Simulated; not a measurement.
Species: Nb@Si16+, charge 1, multiplicity 1, gas phase. Level: PBE-D3(BJ)/def2-SVPD // PBE-D3(BJ)/def2-SVP. The multiplicity was assumed; other spin states weren't computed. def2 core potentials replace the inner electrons of Nb. 1 Ha = 27.2114 eV.

| state (all at the geometry of the parent) | total energy (Ha) |
|---|---|
| parent, N electrons | -4685.30746 |
| N − 1 electrons | -4684.89248 |
| N + 1 electrons | -4685.50400 |

The Kohn–Sham HOMO–LUMO gap of the parent is 2.53 eV, and the atom farthest from the centroid lies 2.9 Å from it.

Question: Work out the vertical ionisation energy, the vertical electron affinity and the fundamental gap. Read what the fundamental gap exceeds the Kohn–Sham gap by as a charging energy e²/C, and give C and the radius of a conducting sphere of that capacitance.

Answer: IE = E(N − 1) − E(N) = 0.41498 Ha = 11.29 eV. EA = E(N) − E(N + 1) = 0.19654 Ha = 5.35 eV. Both are measured against an electron at rest far away. Fundamental gap IE − EA = 5.94 eV. Charging energy U = 5.94 − 2.53 = 3.41 eV. C = e²/U = 0.1602 aF·eV / 3.41 eV = 0.047 aF. A sphere has C = 4πε₀R, so R = 14.40 eV·Å / U = 4.2 Å, against 2.9 Å to the farthest nucleus. The reading is a model: it holds as far as a semilocal functional adds the electron as a classical charge, and a dielectric around the species lowers U.
